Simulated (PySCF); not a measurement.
Dipole moment and polarisability of W(SbH3)(CO)5

W(SbH3)(CO)5, C5H3O5SbW (singlet state).
Geometry (PBE0-D3(BJ)/def2-SVP, Å), atoms numbered from 1 in this order:
```
atom  x, y, z in Å
W1     0.004   -0.001   -0.560
Sb2   -0.010   -0.012    2.219
H3     1.355   -0.534    3.088
H4    -1.148   -0.944    3.072
H5    -0.253    1.427    3.092
C6     0.017    0.003   -2.567
O7     0.023    0.006   -3.715
C8     2.067   -0.007   -0.552
O9     3.212   -0.011   -0.559
C10   -2.058    0.001   -0.579
O11   -3.203    0.002   -0.604
C12    0.000    2.061   -0.560
O13   -0.009    3.206   -0.570
C14   -0.009   -2.063   -0.570
O15   -0.021   -3.209   -0.590
```

Level: CAM-B3LYP/def2-SVPD (PySCF), static field, nuclei fixed, core orbitals frozen in the response. The polarisability tensor in these axes (au):

```
x   167.99   0.00  -0.03
y     0.00 167.97  -0.14
z    -0.03  -0.14 183.71
```

Q: What are the eigenvalues, a third of the trace, and Δα (Δα² = ½Σ(αi − αj)² over the three pairs)?

A: Principal values 167.96, 167.99 and 183.71 au; mean 173.22 au = 25.67 Å³ = 28.56 × 10⁻⁴⁰ C²·m²/J; Δα = 15.73 au (9 % of the mean).

Q: What is the dipole moment, and where does it point?

A: (-0.01, 0.00, 4.03) D, 4.03 D in size, pointing from the negative to the positive side. Measured along this direction, the outermost atoms are O7 at the negative end and H5, H3 and H4 at the positive end.

Q: Estimate the molar refractivity from the static electronic polarisability.

A: Lorentz–Lorenz: R = (4π/3)N_A α = 2.5225 cm³/(mol·Å³) × 25.67 Å³ = 64.8 cm³/mol, in the limit of long wavelengths.

Q: In a dilute gas of rigid molecules at 250 K, how does the orientational term μ²/3kT compare with the electronic polarisability?

A: In Gaussian units μ²/3kT = 156.54 Å³ against 25.67 Å³, a ratio of 6.10; the Debye molar polarisation (4π/3)N_A(α + μ²/3kT) is 459.6 cm³/mol, leaving out the vibrational part.

Q: Form Σ f/ω² (atomic units) for the 10 lowest TDDFT singlets, given as eV and f, and set it beside the mean polarisability, which is this sum over all singlets: 3.44, 0.0000; 3.52, 0.0030; 3.52, 0.0030; 3.59, 0.0000; 3.72, 0.0001; 3.86, 0.0002; 4.01, 0.0260; 4.12, 0.0083; 4.13, 0.0090; 4.21, 0.0003.

A: They add up to 2.33 au, 1.3 % of the 173.22 au; the largest single term is 1.20 au, from the state at 4.01 eV. Terms in order: 0.00, 0.18, 0.18, 0.00, 0.00, 0.01, 1.20, 0.36, 0.39, 0.01 au. Higher excitations give the rest. The strengths listed sum to 0.050.

Q: Refractivity n − 1 of an ideal gas of it at 298.15 K and 1 atm, from the electronic α?

A: N = p/kT = 2.4615 × 10¹⁹ cm⁻³, so n − 1 = 2π × N × 25.67 × 10⁻²⁴ cm³ = 3970 × 10⁻⁶ at long wavelengths, for an ideal gas.

Isolated species at its PBE0-D3(BJ)/def2-SVP geometry, gas phase. Atoms past krypton carry effective core potentials; spin–orbit coupling is left out.

The run behind these numbers computed excited states and ΔSCF ions as well. The run took 23 min of wall time (with the writing of density and orbital grids) on an Arm Neoverse N1 with one thread, no GPU, shared host with 64 logical CPUs at a one-minute load of 62, and the process peaked at 2.0 GiB of memory.
